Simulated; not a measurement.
Ag+, 46 electrons, occupied as [Kr] 4d10. All-electron calculation, scalar-relativistic Kohn-Sham, LB94 model potential, spin-unpolarised, spherical densities, finite nucleus; Fermi nuclear charge, rms radius 4.5454 fm. Program: a radial shooting solver on a logarithmic mesh with Libxc functionals.

Unscreened Slater integrals over Kohn-Sham orbitals (hartree). Empty in this configuration: 5s.

integral       value
F0(4d,4d)    0.66288
F2(4d,4d)    0.32384
F4(4d,4d)    0.20954
F0(4d,4p)    0.75703
F2(4d,4p)    0.36474
G1(4d,4p)    0.45707
G3(4d,4p)    0.27715
F0(4d,4s)    0.78152
G2(4d,4s)    0.33202
F0(4d,3d)    0.91224
F2(4d,3d)    0.16825
F4(4d,3d)   0.072860
G0(4d,3d)   0.051477
G2(4d,3d)   0.059570
G4(4d,3d)   0.045309
F0(4d,5s)    0.41385
G2(4d,5s)   0.075955
F0(4p,4p)    0.89913
F2(4p,4p)    0.46833
F0(4p,4s)    0.93986
G1(4p,4s)    0.63483
F0(4p,3d)     1.1703
F2(4p,3d)    0.27508
G1(4p,3d)   0.086307
G3(4p,3d)   0.084294
F0(4p,5s)    0.43118
G1(4p,5s)   0.027823
F0(4s,4s)    0.98718
F0(4s,3d)     1.2630
G2(4s,3d)    0.10177
F0(4s,5s)    0.43500
G0(4s,5s)   0.018159
F0(3d,3d)     2.6379
F2(3d,3d)     1.3126
F4(3d,3d)    0.83696
F0(3d,5s)    0.46005
G2(3d,5s)  0.0093304
F0(5s,5s)    0.34241

The run behind this took 5.3 s of wall time on one thread (processor not recorded).
